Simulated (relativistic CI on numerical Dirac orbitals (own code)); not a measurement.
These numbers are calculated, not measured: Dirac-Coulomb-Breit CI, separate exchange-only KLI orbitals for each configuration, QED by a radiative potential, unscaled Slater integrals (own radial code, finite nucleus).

The strongest absorption lines from the ground level of an ion, among the configurations computed and to levels below about 932 eV (vacuum wavelength in nm, gf): 2.4536 (1.8), 2.4596 (2.4), 2.4646 (3.7), 2.5890 (0.078), 2.9598 (0.67), 4.2226 (2.7), 4.2942 (1.3), 4.6243 (0.16).

(1) Which ion is it?
A. Th LIV
B. Th LVI
C. Fm LXVI
D. Hg XLVI

Results:

(1) B. Th LVI has 35 electrons and the ground level 4s2.4p5 2P°_3/2; the strongest line goes to 4s2.4p4.4d 2D_5/2. The pattern of lines fixes the number of electrons, and along that sequence the line energies rise steadily with the charge (about as its square where n changes within one kind of shell, about linearly where n is kept but much faster in heavy ions where fine structure, which grows about as Z⁴, sets the gap, and irregularly where shells cross), which fixes Z. Configurations outside the model, such as inner-shell arrays, can give stronger lines. At this charge energies of transitions that change n are usually good to better than 1 %, and those within a shell (Δn = 0) to a few per cent.

LS names give the leading component of a level, which can be under half, so a name can repeat, a term be missing and a line seem to break the LS rules.

Run time: the calculation behind this took 1.2 s on one thread of Intel Xeon 6975P-C (Granite Rapids). The host was shared with other jobs, which can slow a run.
